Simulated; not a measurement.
All-electron atom: Mn in [Ar] 3d5 4s2 (the NIST ground configuration). Calculated with a radial shooting solver on a logarithmic mesh with Libxc functionals: Dirac Kohn-Sham, LDA (Slater exchange, Perdew-Wang correlation), spin-unpolarised, spherical densities, point nucleus; open shells are shared between the two j in proportion to 2j + 1; speed of light set to 171.295 atomic units (1.25 times the physical value, a model run).

Radial electron density D(r) = 4 pi r^2 rho(r):

```
   r/bohr * D(r) (the largest magnitude, 33, reaches the edge; | marks zero)
 0.003963 |  *
 0.004541 |   *
 0.005202 |    *
  0.00596 |     *
 0.006828 |       *
 0.007823 |         *
 0.008963 |           *
  0.01027 |             *
  0.01176 |                 *
  0.01348 |                    *
  0.01544 |                        *
  0.01755 |                            *
  0.02011 |                                *
  0.02304 |                                     *
  0.02639 |                                         *
  0.03024 |                                             *
  0.03464 |                                               *
  0.03969 |                                                 *
  0.04547 |                                                 *
   0.0521 |                                               *
  0.05968 |                                             *
  0.06838 |                                          *
  0.07834 |                                       *
  0.08975 |                                      *
   0.1028 |                                      *
   0.1178 |                                         *
    0.135 |                                             *
   0.1546 |                                                  *
   0.1772 |                                                     *
    0.203 |                                                      *
   0.2325 |                                                   *
   0.2664 |                                            *
   0.3052 |                                    *
   0.3497 |                           *
   0.4006 |                     *
    0.459 |                  *
   0.5259 |                   *
   0.6025 |                      *
   0.6903 |                        *
   0.7908 |                       *
    0.906 |                     *
    1.038 |                *
    1.189 |            *
    1.352 |        *
    1.549 |     *
    1.774 |   *
    2.033 |  *
    2.329 | *
    2.668 | *
    3.057 |*
    3.502 |*
    4.012 |*
    4.597 *
    5.266 *
    6.033 *
    6.912 *
    7.919 *
    9.073 *
    10.39 *
```

D(r) has 3 maxima, at r = 0.0427, 0.195, 0.730 bohr, and minima at 0.0942, 0.470 bohr, inside which lie 2.13, 10.62 electrons.

Cost: the run behind this took 0.1 s of wall time on one thread (processor not recorded).
